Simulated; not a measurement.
Gas-phase electronic energies from the program, PBE0-D4/def2-TZVP geometries. CCSD(T)/CBS adds triple-zeta CCSD(T) − MP2 to the extrapolated MP2 energy (def2 sets, frozen cores). DFT in def2-TZVPP. Elements past krypton have def2 core potentials. For As, In outer-core shells are correlated without core-valence functions, which leaves a few kJ/mol of doubt a bond. Scalar relativity is left out up to krypton. One conformer a species, not always the lowest.

Consider the redistribution: `[AsH2][InH2]` + `C=NBF` → `C=[N][InH2]` + `FB[AsH2]`.

`[AsH2][InH2]`:

Z-matrix (Å, degrees):
```
As
In 1 2.591
H 1 1.522 2 91.9
H 1 1.522 2 91.9 3 93.1
H 2 1.726 1 119.1 3 45.7
H 2 1.726 1 119.1 3 -138.0
```

`C=NBF`:

Cartesian coordinates in Å:
```
C -0.849 -0.864 0.501
N -0.036 -0.057 0.032
B 0.819 0.874 -0.495
F 2.091 0.551 -0.754
H -1.466 -1.502 -0.143
H -0.987 -0.981 1.582
H 0.428 1.980 -0.723
```

`C=[N][InH2]`:

```xyz
7

C    -0.611    0.535    1.174
N     0.564    0.398    0.740
In    0.765   -0.505   -1.131
H    -0.785    1.005    2.155
H    -1.536    0.222    0.653
H    -0.747   -0.952   -1.843
H     2.351   -0.703   -1.748
```

`FB[AsH2]`:

Z-matrix (Å, degrees):
```
B
As 1 2.029
F 1 1.319 2 120.0
H 1 1.199 2 122.1 3 174.2
H 2 1.517 1 93.9 3 139.0
H 2 1.517 1 95.7 3 43.3
```

```csv
level,ΔE (kcal/mol),difference from CCSD(T)/CBS
LDA (SPW92),43.7,7.0
B97M-V,38.2,1.5
BHLYP-D4,41.0,4.3
ωB97X-V,37.3,0.6
B2PLYP,38.7,2.0
PBE-QIDH,39.0,2.3
PBE,40.0,3.3
LC-ωPBE,38.9,2.2
HF/def2-SVP,43.4,6.7
CCSD/def2-TZVPP,36.9,0.2
CCSD(T)/CBS,36.7,0
```

Largest T1 diagnostic among the species: 0.015.

From BLYP to BHLYP (50 % exact exchange), in def2-TZVPP and without D4, ΔE moves by +1.1 kcal/mol. At CCSD(T), def2-SVP lies +4.5 kcal/mol from the extrapolated value and def2-TZVPP −0.5 kcal/mol.

CCSD(T)/CBS has its own doubt, a few kJ/mol and more with outer-core shells, so smaller differences from it don't rank the levels.

Wall times of runs on species here (6 to 7 atoms): LC-wPBE/def2-TZVPP single point (4 runs), 1.4 to 2.4 s each; BHLYP-D4/def2-TZVPP single point (4 runs), 1.8 to 3 s each; CCSD(T)/def2-SVP single point (4 runs), 1.8 to 3.2 s each; B97M-V/def2-TZVPP single point (4 runs), 5.5 to 8.5 s each; PBE0-D4/def2-TZVP relaxation (4 runs), 14 to 33 s each; PBE0-D4/def2-TZVP vibrational analysis (4 runs), 47 to 79 s each. They ran on 2 threads of various AMD EPYC and Arm Neoverse processors. The hosts were shared with other jobs. The program was a development build.
